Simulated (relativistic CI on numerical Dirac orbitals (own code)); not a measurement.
# Electric-dipole lines of No⁵⁴⁺

These numbers are calculated, not measured: Dirac-Coulomb-Breit CI, separate exchange-only KLI orbitals for each configuration, model QED (radiative potential, 1s self-energy scaled to tabulated hydrogen-like ionisation energies), unscaled Slater integrals (own radial code, finite nucleus).

CI space (outside the closed core [Ar] 3d10): 4s2.4p6.4d10.4f2, 4s2.4p6.4d9.4f3, 4s2.4p5.4d10.4f3, 4s2.4p6.4d10.4f.5s, 4s2.4p6.4d10.4f.5p, 4s.4p6.4d10.4f3, 4s2.4p6.4d10.5s2, 4s2.4p6.4d9.4f2.5s, 4s2.4p6.4d10.4f.5d, 4s2.4p6.4d10.5s.5p, 4s2.4p6.4d9.4f.5s2, 4s2.4p6.4d10.5p2, 4s2.4p6.4d9.4f2.5p, 4s2.4p6.4d10.5s.5d, 4s2.4p6.4d10.4f.5f, 4p6.4d10.4f4. Levels of other configurations are missing.

| λ vac (Å) | Lower | Upper | A (s⁻¹) | E lower (10³ cm⁻¹) | E upper (10³ cm⁻¹) |
| --- | --- | --- | --- | --- | --- |
| 29.996 | 4s2.4p6.4d10.4f2 3H_4 [1] | 4s2.4p6.4d9.4f3 3G°_3 [145] | 5.00e+11 | 0.0 | 3333.8 |
| 30.209 | 4s2.4p6.4d10.4f2 3H_4 [1] | 4s2.4p6.4d9.4f3 5F°_5 [138] | 1.21e+11 | 0.0 | 3310.3 |
| 30.319 | 4s2.4p6.4d10.4f2 3H_4 [1] | 4s2.4p6.4d9.4f3 3I°_5 [133] | 2.14e+12 | 0.0 | 3298.2 |
| 30.409 | 4s2.4p6.4d10.4f2 3F_2 [2] | 4s2.4p6.4d9.4f3 3G°_3 [145] | 1.06e+12 | 45.3 | 3333.8 |
| 30.484 | 4s2.4p6.4d10.4f2 3P_0 [3] | 4s2.4p6.4d9.4f3 3D°_1 [179] | 1.21e+12 | 165.8 | 3446.3 |
| 30.490 | 4s2.4p6.4d10.4f2 3H_5 [4] | 4s2.4p6.4d9.4f3 3H°_6 [197] | 3.22e+11 | 213.3 | 3493.1 |
| 30.518 | 4s2.4p6.4d10.4f2 3H_5 [4] | 4s2.4p6.4d9.4f3 1G°_4 [195] | 2.08e+11 | 213.3 | 3490.1 |
| 30.618 | 4s2.4p6.4d10.4f2 3H_5 [4] | 4s2.4p6.4d9.4f3 3H°_5 [193] | 6.55e+11 | 213.3 | 3479.4 |
| 30.657 | 4s2.4p6.4d10.4f2 3F_2 [2] | 4s2.4p6.4d9.4f3 3F°_2 [136] | 1.05e+12 | 45.3 | 3307.2 |
| 30.692 | 4s2.4p6.4d10.4f2 3H_5 [4] | 4s2.4p6.4d9.4f3 3F°_4 [189] | 2.33e+11 | 213.3 | 3471.5 |
| 30.765 | 4s2.4p6.4d10.4f2 3F_3 [6] | 4s2.4p6.4d9.4f3 1G°_4 [195] | 2.85e+11 | 239.7 | 3490.1 |
| 30.789 | 4s2.4p6.4d10.4f2 3H_5 [4] | 4s2.4p6.4d9.4f3 3F°_4 [184] | 1.96e+11 | 213.3 | 3461.2 |
| 30.833 | 4s2.4p6.4d10.4f2 1G_4 [5] | 4s2.4p6.4d9.4f3 3H°_5 [193] | 7.55e+11 | 236.1 | 3479.4 |
| 30.874 | 4s2.4p6.4d10.4f2 3F_3 [6] | 4s2.4p6.4d9.4f3 3D°_3 [192] | 6.61e+11 | 239.7 | 3478.6 |
| 30.908 | 4s2.4p6.4d10.4f2 1G_4 [5] | 4s2.4p6.4d9.4f3 3F°_4 [189] | 2.61e+11 | 236.1 | 3471.5 |
| 31.006 | 4s2.4p6.4d10.4f2 1G_4 [5] | 4s2.4p6.4d9.4f3 3F°_4 [184] | 2.95e+11 | 236.1 | 3461.2 |
| 31.031 | 4s2.4p6.4d10.4f2 3H_5 [4] | 4s2.4p6.4d9.4f3 1I°_6 [178] | 3.19e+11 | 213.3 | 3435.9 |
| 31.081 | 4s2.4p6.4d10.4f2 1G_4 [5] | 4s2.4p6.4d9.4f3 3F°_3 [183] | 6.16e+11 | 236.1 | 3453.5 |
| 31.095 | 4s2.4p6.4d10.4f2 3H_4 [1] | 4s2.4p6.4d9.4f3 3G°_3 [102] | 6.18e+11 | 0.0 | 3215.9 |
| 31.126 | 4s2.4p6.4d10.4f2 3H_5 [4] | 4s2.4p6.4d9.4f3 1G°_4 [175] | 2.48e+11 | 213.3 | 3426.0 |
| 31.155 | 4s2.4p6.4d10.4f2 3H_4 [1] | 4s2.4p6.4d9.4f3 5I°_4 [100] | 1.01e+12 | 0.0 | 3209.8 |
| 31.180 | 4s2.4p6.4d10.4f2 3F_3 [6] | 4s2.4p6.4d9.4f3 5F°_2 [181] | 8.19e+11 | 239.7 | 3446.8 |
| 31.250 | 4s2.4p6.4d10.4f2 1I_6 [7] | 4s2.4p6.4d9.4f3 3H°_6 [197] | 8.70e+11 | 293.0 | 3493.1 |
| 31.327 | 4s2.4p6.4d10.4f2 3H_5 [4] | 4s2.4p6.4d9.4f3 3H°_6 [169] | 4.11e+11 | 213.3 | 3405.5 |
| 31.360 | 4s2.4p6.4d10.4f2 3F_2 [2] | 4s2.4p6.4d9.4f3 3D°_1 [107] | 7.79e+11 | 45.3 | 3234.1 |
| 31.444 | 4s2.4p6.4d10.4f2 3H_5 [4] | 4s2.4p6.4d9.4f3 3I°_5 [165] | 2.45e+11 | 213.3 | 3393.6 |
| 31.540 | 4s2.4p6.4d10.4f2 3F_2 [2] | 4s2.4p6.4d9.4f3 3G°_3 [102] | 2.45e+11 | 45.3 | 3215.9 |
| 31.671 | 4s2.4p6.4d10.4f2 1G_4 [5] | 4s2.4p6.4d9.4f3 3I°_5 [165] | 1.48e+11 | 236.1 | 3393.6 |
| 31.921 | 4s2.4p6.4d10.4f2 3H_5 [4] | 4s2.4p6.4d9.4f3 3H°_6 [153] | 1.26e+11 | 213.3 | 3346.0 |
| 32.132 | 4s2.4p6.4d10.4f2 1G_4 [5] | 4s2.4p6.4d9.4f3 3G°_5 [154] | 1.77e+11 | 236.1 | 3348.3 |

Terms are leading LS components. Brackets give the number of a level in order of energy, since labels repeat. The list gives strong lines, with weight on those to low levels, without lines whose two gauges differ by over a factor of 2.5, among the lowest 200 of 1766 levels, so that lines to higher ones, which can be the strongest, are missing. Levels whose partners in the same complex of configurations lie outside the list can be far off, and so can their lines. Rates are taken at the computed energies, electric ones in the length gauge.

At this charge energies of transitions that change n are usually good to better than 1 %, and those within a shell (Δn = 0) to a few per cent.

LS names give the leading component of a level, which can be under half, so a name can repeat, a term be missing and a line seem to break the LS rules.

Time and hardware: the calculation behind this needed 1.4 s (wall time) on one thread (processor not recorded).
